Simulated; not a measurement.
Consider the formal hydrolysis of a C–S bond: `NC(N)([SiH3])S` + H₂O → `NC(N)(O)[SiH3]` + H₂S.

Computed with an electronic-structure code on PBE0-D4/def2-TZVP structures; ΔE is electronic, products minus reactants. CBS: MP2 limit from def2 TZ/QZ plus the TZ coupled-cluster correction, frozen cores. This one scheme is used for every species. DFT in def2-TZVPP. B3LYP here is the variant with VWN-RPA as its local correlation; programs differ in this. One conformer a species, not always the lowest.

Q: Is it downhill or uphill in electronic energy at CCSD(T)/CBS, and by how much? (Best estimate.)

A: Computed: Uphill: ΔE = +14.3 kJ/mol.

Q: What do these levels give: PBE-D4, B3LYP-D4, ωB97M-V, HF/def2-QZVPP, MP2/CBS(def2), CCSD/CBS(def2)? (Estimate.)

A: the program gave: PBE-D4 12.1, B3LYP-D4 9.5, ωB97M-V 4.9, HF/def2-QZVPP -7.7, MP2/CBS(def2) 24.2, CCSD/CBS(def2) 10.7 kJ/mol.

Largest T1 diagnostic among the species: 0.012.

In def2-TZVPP, CCSD(T) changes the Hartree–Fock value by +15.6 kJ/mol (the triples alone add +3.6 kJ/mol) and MP2 changes it by +25.6 kJ/mol. The D4 term adds +9.2 kJ/mol with B3LYP and +4.9 kJ/mol with PBE0; it sums over pairs of atoms, weighted by their polarisabilities, and B3LYP, whose exchange is more repulsive, gets the larger term.

Wall-clock times of runs on species here (3 to 13 atoms): B97M-V/def2-TZVPP single point (2 runs), 0.55 s each on 2 threads; CCSD(T)/def2-TZVPP single point (4 runs), 0.3 s to 5.2 min each on 2 to 4 threads. The processor was Arm Neoverse V1 (where recorded). Some hosts were shared with other jobs. The program was a development build.
